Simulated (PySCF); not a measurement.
# Electron correlation in Rn²⁺ (radon, charge +2)

[Xe] 4f14 5d10 6s1 6p4 6d1, one real determinant (an excited configuration). Calculation: PySCF 2.14, in aug-cc-pwCVTZ-DK3; scalar relativity by spin-free X2C-1e. Frozen: [Kr] 4d10 4f14; 24 electrons correlated.

MP2 pair energies summed by pair of shells (mhartree):

| pair | energy | share (%) |
| --- | --- | --- |
| 5d-5d | -289.38 | 39.8 |
| 5d-6p | -125.05 | 17.2 |
| 5p-5d | -106.32 | 14.6 |
| 6p-6p | -51.57 | 7.1 |
| 5p-5p | -30.39 | 4.2 |
| 5d-6s | -25.43 | 3.5 |
| 5s-5d | -21.15 | 2.9 |
| 6p-6d | -17.41 | 2.4 |
| 5s-5p | -14.06 | 1.9 |
| 5p-6p | -13.74 | 1.9 |
| 5d-6d | -10.76 | 1.5 |
| 6s-6p | -8.34 | 1.1 |
| 5p-6s | -5.57 | 0.8 |
| 5s-5s | -2.67 | 0.4 |
| 5s-6p | -1.65 | 0.2 |
| 5p-6d | -1.02 | 0.1 |
| 6s-6d | -0.89 | 0.1 |
| 5s-6s | -0.71 | 0.1 |
| 5s-6d | -0.19 | 0.0 |

Total MP2 correlation energy: -726.29 mhartree.

Same-spin part -258.39 and opposite-spin part -467.90 mhartree; SCS-MP2 scales them by 1/3 and 6/5 to -647.60 mhartree.

The reference is one real determinant that mixes LS terms of this configuration.

Spin-orbit coupling is strong in this species, so the high-spin LS determinant is a model state.
